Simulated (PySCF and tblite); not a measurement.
Results of a calculation; reference values are marked as such.
C₅H₄O₂, numbered as in [O:1]=[CH:2][c:3]1[cH:4][cH:5][cH:6][o:7]1.

Search: ETKDG and KDG, MMFF94s, GFN2-xTB, 90 starts; geometries at PBE0-D3(BJ)/def2-SVP. Weights use PBE0-D3(BJ)/def2-TZVP (IEF-PCM, chloroform) energies plus GFN2-xTB zero-point and thermal terms (modes under about 100 cm⁻¹ blended into free rotors). Symmetry numbers and mirror images are counted. Conformers within 3 kcal/mol (GFN2-xTB free energy) were kept, 8 at most. Codes: tblite and PySCF.

Torsions listed: O1–C2–C3–O7.

```csv
conformer,shape,symmetry
1,180°,Cs
2,0°,Cs
```

Q: Which of these conformers is the most populated at 298.15 K, and with what share?

A: Conformer 2, about 62 %. The lead over the next is within the error of the method.

Q: Give the DFT energies and free energies relative to the lowest, and all weights.

A: 
```json
{"conformer": "1", "shape": "180°", "E(DFT) kcal/mol": "0.30", "G(298.15 K) kcal/mol": "0.29", "weight %": "38.0"}
{"conformer": "2", "shape": "0°", "E(DFT) kcal/mol": "0.00", "G(298.15 K) kcal/mol": "0.00", "weight %": "62.0"}
```

Q: How does its share change from 220 K to 380 K?

A: From 66 % to 59 %; the mixing entropy goes from 1.27 to 1.34 cal/(mol K).

Time and hardware: the calculation behind this (11 atoms in its input) needed 68 s of wall time on one thread of Intel Xeon 6975P-C. The host was shared, so the time is rough.
